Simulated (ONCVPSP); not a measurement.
## Building the ONCV potential for rubidium (Rb) (PBE, scalar-relativistic).

ONCVPSP 4.0.1 was run on this input:

```
# ATOM AND REFERENCE CONFIGURATION
# atsym  z   nc   nv     iexc    psfile
  Rb 37.00    8    1        4      upf
#
#   n    l    f
    1    0    2.00
    2    0    2.00
    2    1    6.00
    3    0    2.00
    3    1    6.00
    3    2   10.00
    4    0    2.00
    4    1    6.00
    5    0    1.00
#
# PSEUDOPOTENTIAL AND OPTIMIZATION
# lmax
    3
#
#   l,   rc,      ep,       ncon, nbas, qcut
    0    3.05    0.00    4    8    2.80
    1    3.05    0.45    4    8    3.10
    2    4.35    0.07    4    9    2.50
    3    3.50    0.08    4    7    3.00
#
# LOCAL POTENTIAL
# lloc, lpopt,  rc(5),   dvloc0
    0    5    3.05    0.00
#
# VANDERBILT-KLEINMAN-BYLANDER PROJECTORs
# l, nproj, debl
    0    0    3.90
    1    2    2.90
    2    2    1.80
    3    2    2.50
#
# MODEL CORE CHARGE
# icmod, fcfact, rcfact
    1    0.70    0.00
#
# LOG DERIVATIVE ANALYSIS
# epsh1, epsh2, depsh
   -2.00    5.00    0.02
#
# OUTPUT GRID
# rlmax, drl
    6.00    0.01
#
# TEST CONFIGURATIONS
# ncnf
    2
# nvcnf
#   n    l    f
    1
    5    0    0.50
#
    2
    5    0    0.00
    5    1    1.00
#
```

Command:

```bash
oncvpsp.x < Rb.dat > Rb.out
```

The program printed (shortened: citation, most of the input echo, consistency checks and plot data are left out):

```
ONCVPSP  (Optimized Norm-Conservinng Vanderbilt PSeudopotential)
scalar-relativistic version 4.0.1

#   n    l    f        energy (Ha)
    1    0    2.00    -5.5248264E+02
    2    0    2.00    -7.3801351E+01
    2    1    6.00    -6.5422763E+01
    3    0    2.00    -1.0951336E+01
    3    1    6.00    -8.2640281E+00
    3    2   10.00    -3.8205859E+00
    4    0    2.00    -1.1720689E+00
    4    1    6.00    -5.8667428E-01
    5    0    1.00    -8.2006474E-02

Reference configufation results
  iterations    26
  all-electron total energy (Ha)   -2.98119643D+03

Begin loop to  construct optimized pseudo wave functions
and semi-local pseudopoentials for all angular momenta

Calculating optimized projector #   1

 for l=   0

    Fraction of norm inside rc  0.103741
    Optimizing pswf for qcut=   2.80 a_B^-1,  ecut=   3.91 Ha

optimize: ERROR ps0norm > uunorm, code will stop
```

The run stopped because the continuity conditions at rc already need more norm inside rc than the all-electron wave has, so norm conservation cannot be met.

The run took about 0.46 s on one core of a shared server CPU.
